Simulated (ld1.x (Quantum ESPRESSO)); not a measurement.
**Building the PAW potential for Ga (PBE, scalar-relativistic).**

Input for ld1.x (Quantum ESPRESSO) 7.5:

```
&input
   title='Ga', zed=31., rel=1, dft='PBE', iswitch=3,
   config='[Ar] 3d10 4s2 4p1 4d-2',
   nld=3, rlderiv=3.00, eminld=-3.0, emaxld=5.0, deld=0.02
 /
 &inputp
   pseudotype=3, lpaw=.true., tm=.true., lloc=-1, rcloc=2.75,
   nlcc=.false.,
   which_augfun='BESSEL', rmatch_augfun=1.75,
   file_pseudopw='Ga.UPF', file_wfcaegen='ae.wfc', file_wfcncgen='nc.wfc', file_beta='beta', file_chi='chi', file_wfcusgen='us.wfc'
 /
6
4S  1  0   2.00   0.00  1.75  2.10  0.0
4S  1  0   0.00   3.95  1.75  2.10  0.0
4P  2  1   1.00   0.00  2.15  2.75  0.0
4P  2  1   0.00   1.85  2.15  2.75  0.0
4D  3  2  -2.00   0.35  1.85  2.45  0.0
4D  3  2  -2.00   1.70  1.85  2.45  0.0
 &test
   configts(1)='4s2 4p1'
 /
```

Command:

```bash
ld1.x < Ga.in > Ga.out
```

The program printed (shortened: banner, matrices, multipoles, cross overlaps and the repeated all-electron block are left out):

```
[... start of the log left out ...]
     s(3P/3P) =  1.000000  <r> =   0.6791  <r2> =    0.5442  r(max) =   0.5647
     s(3D/3D) =  1.000000  <r> =   0.8106  <r2> =    0.8629  r(max) =   0.5305
     s(4S/4S) =  1.000000  <r> =   2.3423  <r2> =    6.3902  r(max) =   1.8984
     s(4P/4P) =  1.000000  <r> =   3.4262  <r2> =   14.2371  r(max) =   2.5307

     ------------------------ End of All-electron run ------------------------

     --------------------- Generating PAW atomic setup --------------------

      Generating local potential from pseudized AE potential:
      Matching radius rcloc =   2.7500

      Local pseudo, rcloc= 2.762 Estimated cut-off energy=     3.20 Ry

      Computing core charge for PAW:

       r > 1.55 : true rho core
       r < 1.55 : rho core = a sin(br)/r    a=   2.76  b=   1.71

      Integrated core pseudo-charge :   3.40
      Wfc-us  4S rcutus= 2.098  Estimated cut-off energy=    10.40 Ry
      Wfc-us  4S rcutus= 2.098  Estimated cut-off energy=    22.62 Ry
      Wfc-us  4P rcutus= 2.762  Estimated cut-off energy=     9.92 Ry
      Wfc-us  4P rcutus= 2.762  Estimated cut-off energy=    18.80 Ry
      Wfc-us  4D rcutus= 2.438  Estimated cut-off energy=    17.40 Ry
      Wfc-us  4D rcutus= 2.438  Estimated cut-off energy=    19.20 Ry

     Required augmentation: BESSEL   radius:    1.750000
     Suggested rho cutoff for augmentation:  32.01 Ry

 %%%%%%%%%%%%%%%%%%%%%%%%%%%%%%%%%%%%%%%%%%%%%%%%%%%%%%%%%%%%%%%%%%%%%%%%%%%%%%
     Error in routine new_paw_hamiltonian (1):
     negative rho
 %%%%%%%%%%%%%%%%%%%%%%%%%%%%%%%%%%%%%%%%%%%%%%%%%%%%%%%%%%%%%%%%%%%%%%%%%%%%%%

     stopping ...
```

The run stopped because the spherical valence density built from the smooth waves and the augmentation charge turned negative at some radius.

The run took about 0.69 s on one core of a shared server CPU.
